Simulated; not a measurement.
Cost and result for the atomization energy of CH6FNSi2 (11 atoms, 10 bonds).

```xyz
11

C     0.5434   -1.2427   -1.1379
Si    0.3220   -0.5150    0.5625
N    -0.6593    0.9284    0.5358
Si   -0.1476    2.5054    0.9720
F    -1.5335    3.3096    0.7088
H     1.0256   -0.5270   -1.8076
H     1.1641   -2.1415   -1.0916
H    -0.4186   -1.5234   -1.5743
H    -0.2984   -1.5287    1.4583
H    -1.6244    0.8260    0.2386
H     1.6267   -0.0912    1.1352
```

Total charge 0; spin multiplicity 1. The bonds changed during the relaxation, so this is another structure than the one it started from. All single points use the PBE0-D4/def2-TZVP geometry. Program: an electronic-structure code. All runs use 4 threads of an Arm Neoverse V2 on a shared host. Times are those of one run each, without the atoms' runs, and a repeat can differ threefold. Electronic energies, without spin–orbit coupling; frozen cores. CCSD(T)/CBS adds CCSD(T) − MP2 in def2-TZVPP to the MP2 limit, and its time is that of the two runs behind it. T1 = 0.013. B3LYP takes the VWN-RPA correlation (the form of Gaussian; ORCA's B3LYP/G).

CCSD(T)/CBS is a level of theory with its own doubt, some kJ/mol a heavy atom from the limit and from the frozen cores, so smaller differences don't rank the functionals.

```csv
level,functions,wall time,atomization (kcal/mol),difference from CCSD(T)/CBS,per bond
PBE-D4/def2-TZVPP (with forces),261,2.1 s,972.6,6.8,0.7
PBE0-D4/def2-TZVPP,261,2.6 s,956.9,-8.9,-0.9
B3LYP-D4/def2-TZVPP (with forces),261,4.1 s,964.9,-0.9,-0.1
r2SCAN-D4/def2-TZVPP (with forces),261,5.5 s,960.8,-5.0,-0.5
B2PLYP/def2-TZVPP,261,6.5 s,954.0,-11.8,-1.2
ωB97X-V/def2-TZVPP,261,7.5 s,969.1,3.3,0.3
ωB97M-V/def2-TZVPP (with forces),261,11 s,970.1,4.3,0.4
MP2/def2-QZVPP,491,29 s,967.2,1.4,0.1
CCSD(T)/def2-TZVPP,261,2.3 min,937.5,-28.3,-2.8
CCSD(T)/CBS(def2),–,2.8 min,965.8,0.0,0.0
```

From PBE to PBE0 (25 % exact exchange), in def2-TZVPP and without D4, the atomization energy moves by −14.7 kcal/mol: exact exchange takes away binding that semilocal exchange gives to molecules. In def2-TZVPP, CCSD(T) changes the Hartree–Fock value by +232.4 kcal/mol (the triples alone add +13.0 kcal/mol) and MP2 changes it by +244.9 kcal/mol; breaking electron pairs costs correlation energy, which Hartree–Fock lacks. The D4 term adds +9.4 kcal/mol with B3LYP and +4.9 kcal/mol with PBE0; it sums over pairs of atoms, weighted by their polarisabilities, and B3LYP, whose exchange is more repulsive, gets the larger term.
